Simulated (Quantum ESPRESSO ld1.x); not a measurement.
Species: Cs4+. Configuration: [Kr] 4d10 5s2 5p3 (the NIST ground configuration).

Method: non-relativistic Kohn-Sham, PBE, spin-unpolarised, spherical densities, point nucleus; relativity is left out, which matters for an element this heavy; computed with ld1.x of Quantum ESPRESSO 7.5.

Energy parts (hartree):
| part | energy |
|---|---|
| total | -7552.158 |
| kinetic | 7549.615 |
| electron-nucleus | -17822.723 |
| Hartree | 2905.783 |
| exchange-correlation | -184.832 |

Orbitals (lengths in bohr, moments of r in powers of bohr):
orbital  occ.  eigenvalue (hartree)     <r^2>   <1/r>
1s          2              -1259.64  0.001021   54.47
2s          2              -193.740   0.01653   12.53
2p          6              -182.660   0.01238   12.55
3s          2              -41.4901    0.1119   4.604
3p          6              -36.7770    0.1065   4.533
3d         10              -28.0095   0.08849   4.407
4s          2              -9.05282    0.5906   1.912
4p          6              -7.35363    0.6406   1.816
4d         10              -4.41354    0.7932   1.597
5s          2              -2.32279     3.225  0.7692
5p          3              -1.85791     3.936  0.6920

The highest occupied level is 5p at -50.556 eV. The density falls to 0.001 e/bohr^3 at r = 3.46 bohr. Summed over all electrons, <r^2> = 33.07 bohr^2, which gives a Langevin (diamagnetic) susceptibility term of -26.2 x 10^-6 cm^3/mol. Virial ratio -V/T = 2.00034.

Run time: the run behind this needed 1.3 s of wall time on one thread (processor not recorded).
